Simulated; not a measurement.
Isolated molecules relaxed with PBE0-D4/def2-TZVP; ΔE leaves out vibrations. CBS: MP2 limit from def2 TZ/QZ plus the TZ coupled-cluster correction, frozen cores. DFT in def2-TZVPP. B3LYP here is the variant with VWN-RPA as its local correlation; programs differ in this. Each species was taken in one conformer, which may not be the lowest.

Consider the isomerisation: `FCNC[SiH3]` → `C[SiH2]NCF`.

`FCNC[SiH3]`:

Z-matrix (Å, degrees):
```
C
N 1 1.400
F 1 1.407 2 113.5
H 1 1.092 2 110.2 3 119.0
H 1 1.093 2 110.1 3 -118.5
C 2 1.454 1 116.5 3 62.8
H 2 1.011 1 111.8 3 -68.3
Si 6 1.884 2 111.1 1 174.4
H 6 1.099 2 113.2 1 -61.2
H 6 1.096 2 108.4 1 56.4
H 8 1.485 6 110.8 2 -65.4
H 8 1.487 6 109.7 2 173.5
H 8 1.489 6 109.3 2 54.2
```

`C[SiH2]NCF`:

Cartesian coordinates in Å:
```
C 1.671 -0.448 -0.458
Si -0.084 -1.073 -0.438
N -1.034 -0.086 0.633
C -0.969 1.315 0.678
F -1.596 1.929 -0.418
H 1.738 0.544 -0.909
H 2.090 -0.404 0.549
H 2.291 -1.121 -1.056
H -0.604 -1.107 -1.835
H -0.175 -2.455 0.104
H -1.927 -0.454 0.927
H -1.470 1.707 1.567
H 0.070 1.653 0.656
```

Problem. Is it downhill or uphill in electronic energy at CCSD(T)/CBS, and by how much? (Estimate.)

Solution. Computed: Downhill: ΔE = -31.2 kcal/mol.

Problem. What do these levels give: r2SCAN-D4, B3LYP-D4, ωB97X-V, MP2/def2-TZVPP, HF/def2-QZVPP, MP2/CBS(def2)? (An estimate is asked.)

Solution. The calculation gave: r2SCAN-D4 -31.3, B3LYP-D4 -30.7, ωB97X-V -30.0, MP2/def2-TZVPP -32.1, HF/def2-QZVPP -31.3, MP2/CBS(def2) -32.7 kcal/mol.

Largest T1 diagnostic among the species: 0.011.

From PBE to PBE0 (25 % exact exchange), in def2-TZVPP and without D4, ΔE moves by −1.0 kcal/mol.

Wall times of runs on species here (13 atoms): PBE0-D4/def2-TZVPP single point (2 runs), 2.8 to 3.6 s each; B3LYP-D4/def2-TZVPP single point (2 runs), 4.2 to 6 s each; wB97X-V/def2-TZVPP single point (2 runs), 7.5 to 9.5 s each; MP2/def2-QZVPP single point (2 runs), 24 to 41 s each; CCSD(T)/def2-TZVPP single point (2 runs), 3.5 to 4.9 min each; PBE0-D4/def2-TZVP vibrational analysis, 6.8 min. They ran on 4 threads of Arm Neoverse V1 or Arm Neoverse V2 (where recorded). Some hosts were shared with other jobs. The program was a development build.
